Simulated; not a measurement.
Values are calculated unless marked as measured or tabulated.
Db2+, configuration [Rn] 5f14 6d3 (not the ground configuration).

Level of theory: scalar-relativistic Kohn-Sham, PBE, spin-unpolarised, spherical densities, point nucleus (a radial shooting solver on a logarithmic mesh with Libxc functionals).

Energy parts (eV):
total: -1075357.83
kinetic: 1366766.31
electron-nucleus: -2814673.41
Hartree: 388981.49
exchange-correlation: -16432.22

Orbitals (lengths in bohr, moments of r in powers of bohr; <r^-3> diverges for s and p1/2; r(max) is where P^2 peaks):
orbital,occ.,eigenvalue (eV),r(max),<1/r>,<r^-3>
1s,2,-162392.9,0.006166,162.0,-
2s,2,-32062.90,0.03864,38.15,-
2p,6,-25014.66,0.03476,28.72,85550
3s,2,-8436.226,0.1108,13.77,-
3p,6,-6538.639,0.1176,11.20,21900
3d,10,-5248.268,0.09690,10.19,2102
4s,2,-2324.989,0.2457,6.024,-
4p,6,-1710.367,0.2703,5.038,6164
4d,10,-1218.538,0.2728,4.531,552.5
4f,14,-737.6068,0.2316,4.186,128.8
5s,2,-569.4754,0.4951,2.815,-
5p,6,-369.7457,0.5605,2.345,1660
5d,10,-196.9788,0.6209,1.982,127.3
6s,2,-100.1754,1.019,1.212,-
6p,6,-52.6402,1.249,0.9204,266.6
5f,14,-39.2462,0.7216,1.465,18.02
7s,0,-19.9464,2.484,0.4501,-
6d,3,-17.5278,1.773,0.5747,9.234
7p,0,-12.2523,3.381,0.3284,30.93

The highest occupied level is 6d at -17.528 eV. The configuration is held as typed, so some empty levels lie below it. Summed over all electrons, <r^2> = 57.92 bohr^2, which gives a Langevin (diamagnetic) susceptibility term of -45.9 x 10^-6 cm^3/mol.

The run behind this needed 0.23 s (wall time) on one thread (processor not recorded).
